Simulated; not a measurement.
Values are calculated unless marked as measured or tabulated.
Polarisability of the francium ion Fr+, [Rn], at imaginary frequency. Code: a radial shooting solver on a logarithmic mesh with Libxc functionals. Model: scalar-relativistic Kohn-Sham, LB94 model potential, spin-unpolarised, spherical densities, finite nucleus; Fermi nuclear charge, rms radius 5.6951 fm. Response by self-consistent Sternheimer equations with the Hartree and adiabatic LDA kernel, the relativistic mass of each level held fixed and spin-orbit coupling left out.

| w (hartree) | alpha1(iw) (bohr^3) | alpha2(iw) (bohr^5) |
|---|---|---|
| 0.00266 | 19.90 | 118.2 |
| 0.0143 | 19.88 | 118.2 |
| 0.0360 | 19.83 | 117.9 |
| 0.0697 | 19.64 | 117.1 |
| 0.118 | 19.18 | 115.1 |
| 0.186 | 18.23 | 110.7 |
| 0.280 | 16.54 | 102.6 |
| 0.413 | 13.96 | 89.27 |
| 0.605 | 10.71 | 70.78 |
| 0.892 | 7.363 | 49.67 |
| 1.35 | 4.552 | 30.18 |
| 2.12 | 2.545 | 15.56 |
| 3.59 | 1.242 | 6.582 |
| 6.94 | 0.4638 | 2.082 |
| 17.5 | 0.1074 | 0.3719 |

Static values: alpha1 = 19.90 bohr^3 (2.948 angstrom^3; uncoupled 33.94), alpha2 = 118.2 bohr^5, alpha3 = 1447 bohr^7. C6 = 203.5, C8 = 6357, triple-dipole C9 = 2887 atomic units. One-pole (London) frequency 4 C6 / (3 alpha1^2) = 0.686 hartree, against 0.835 for minus the highest occupied eigenvalue.

Cost: the calculation behind this took 0.73 s on one thread (processor not recorded).
